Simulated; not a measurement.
The gradient vanishes at this geometry of germylsilane (point group C3v).

```xyz
8

Si    -1.2024     0.0775     0.0703
Ge     1.1779    -0.0759    -0.0689
H     -1.7258    -0.9033     1.0712
H     -1.6077     1.4548     0.4902
H     -1.8179    -0.2197    -1.2604
H      1.6124    -1.4961    -0.5055
H      1.7345     0.9360    -1.0997
H      1.8290     0.2265     1.3026
```
Charge 0, spin multiplicity 1.

**Question.** Is this stationary point a minimum or a saddle point for PBE/def2-TZVP, restricted? Give the evidence from the Hessian.

**Answer.** Minimum. Harmonic wavenumbers (cm⁻¹): 115, 344, 347, 347, 571, 571, 752, 852, 852, 852, 909, 909, 2072, 2086, 2086, 2156, 2172, 2172.
